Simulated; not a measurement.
The numbers below are computed, except where a source is named.
Ac XII, configuration [Xe] 4f14 5d10 (the NIST ground configuration). Level of theory: Dirac Kohn-Sham, BLYP, spin-unpolarised, spherical densities, finite nucleus; Fermi nuclear charge, rms radius 5.6697 fm (a radial shooting solver on a logarithmic mesh with Libxc functionals). Some entries of the table are withheld. Estimate them.

orbital,occ.,eigenvalue (eV),<1/r> (bohr^-1)
1s1/2,2,(1),115.6
2s1/2,2,-19844.48,29.03
2p1/2,2,(2),29.00
2p3/2,4,(3),21.93
3s1/2,2,-5061.526,10.60
3p1/2,2,-4736.487,10.51
3p3/2,4,-3994.234,8.650
3d3/2,4,-3467.002,8.553
3d5/2,6,-3313.817,8.164
4s1/2,2,-1370.430,4.536
4p1/2,2,-1224.839,(4)
4p3/2,4,-1034.494,(5)
4d3/2,4,-799.0927,3.603
4d5/2,6,-763.7688,3.467
4f5/2,6,-455.2678,3.185
4f7/2,8,-446.3532,3.134
5s1/2,2,-409.3676,1.993
5p1/2,2,-354.0785,1.885
5p3/2,4,-310.4203,1.655
5d3/2,4,-228.3601,(6)
5d5/2,6,-221.7153,(7)
6s1/2,0,-171.6361,0.9444
6p1/2,0,-152.4984,0.8783
6p3/2,0,-141.1329,0.8011

Answer. 
(1) 1s1/2 eigenvalue (eV): -106921.6
(2) 2p1/2 eigenvalue (eV): -19136.84
(3) 2p3/2 eigenvalue (eV): -15886.24
(4) 4p1/2 <1/r> (bohr^-1): 4.429
(5) 4p3/2 <1/r> (bohr^-1): 3.787
(6) 5d3/2 <1/r> (bohr^-1): 1.447
(7) 5d5/2 <1/r> (bohr^-1): 1.401

Timing: the calculation behind this needed 0.18 s of wall time on one thread (processor not recorded).
